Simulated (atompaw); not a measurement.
**Co PAW (atompaw): all-electron and pseudo phase curves**

```
Element                 : Co (Z = 27)
Generator               : atompaw 4.2.0.5
Type                    : PAW
Functional              : PBE
Relativity              : scalar-relativistic
Frozen core             : [Ne] 3s2
Valence charge          : 15
Reference configuration : 3p6 3d7 4s0 4p0 (charge +2)
Partial waves           : 4s (bound, empty): rc 2.25 bohr; 4s channel at -0.35 Ry: rc 2.25 bohr; 3p (bound): rc 1.10 bohr; 4p (bound, empty): rc 2.25 bohr; 3d (bound): rc 0.85 bohr; 3d channel at -1.3 Ry: rc 0.85 bohr
Local potential         : troulliermartins scheme with l = 3 at 0 Ry, radius 2.00 bohr
Core correction         : smooth core density matched at 2.05 bohr
Augmentation charge     : sinc compensation charge, radius 1.70 bohr; PAW radius 2.25 bohr; waves and projectors: custom rrkj vanderbiltortho
```

The phase is arctan(r·u′/u) with u = r·R(r), unwrapped; energies in Ry, scanned from -8 to 5 Ry. A pole is an energy at which the radial function vanishes at the test radius. The pseudo phase is shifted by a multiple of π to meet the all-electron one at the reference energy, and phase errors are pseudo minus all-electron; the curves can meet again beyond the range given. Levels narrower than the energy grid can be missing from the lists of poles.

For each channel, where are the poles, and over which energies does the pseudopotential scatter like the atom?

| channel | radius (bohr) | reference energy (Ry) | poles, all-electron | poles, pseudo | unbroken range about the reference energy with phases within 0.05 rad | phase error 1 Ry above the reference energy (rad) |
| --- | --- | --- | --- | --- | --- | --- |
| s | 2.26 | -1.54 | 1.17 | 1.13, 1.59 | below 1.4 | -0.000 |
| p | 2.26 | -1.08 | -6.20, 2.37 | -6.20, 1.95 | below 2.5 | -0.015 |
| d | 2.26 | -1.99 | -1.80, 4.34 | -1.80, 4.41 | the whole range | +0.000 |

Phases in the d channel:

```
E (Ry)  all-electron  pseudo
 -8.00         1.403   1.403
 -7.76         1.400   1.400
 -7.52         1.397   1.397
 -7.28         1.393   1.393
 -7.04         1.390   1.390
 -6.80         1.386   1.386
 -6.56         1.382   1.382
 -6.32         1.377   1.378
 -6.08         1.373   1.373
 -5.84         1.368   1.368
 -5.60         1.362   1.362
 -5.36         1.356   1.356
 -5.12         1.350   1.350
 -4.88         1.343   1.343
 -4.64         1.335   1.335
 -4.40         1.325   1.325
 -4.16         1.315   1.315
 -3.92         1.303   1.303
 -3.68         1.288   1.288
 -3.44         1.270   1.270
 -3.20         1.247   1.247
 -2.96         1.214   1.214
 -2.72         1.163   1.163
 -2.48         1.061   1.061
 -2.24         0.709   0.709
 -2.00        -1.097  -1.097
 -1.76        -1.614  -1.614
 -1.52        -1.745  -1.745
 -1.28        -1.816  -1.816
 -1.04        -1.871  -1.871
 -0.80        -1.924  -1.924
 -0.56        -1.982  -1.982
 -0.32        -2.051  -2.051
 -0.08        -2.140  -2.140
  0.16        -2.263  -2.262
  0.40        -2.442  -2.441
  0.64        -2.712  -2.709
  0.88        -3.092  -3.086
  1.12        -3.516  -3.509
  1.36        -3.864  -3.857
  1.60        -4.101  -4.096
  1.84        -4.259  -4.254
  2.08        -4.367  -4.362
  2.32        -4.444  -4.440
  2.56        -4.502  -4.499
  2.80        -4.548  -4.544
  3.04        -4.585  -4.581
  3.28        -4.616  -4.612
  3.52        -4.642  -4.638
  3.76        -4.665  -4.661
  4.00        -4.686  -4.682
  4.24        -4.705  -4.700
  4.48        -4.723  -4.718
  4.72        -4.739  -4.734
  4.96        -4.755  -4.750
```

Cost: the atompaw run behind this took 3.2 s (wall time) on one thread (processor not recorded).
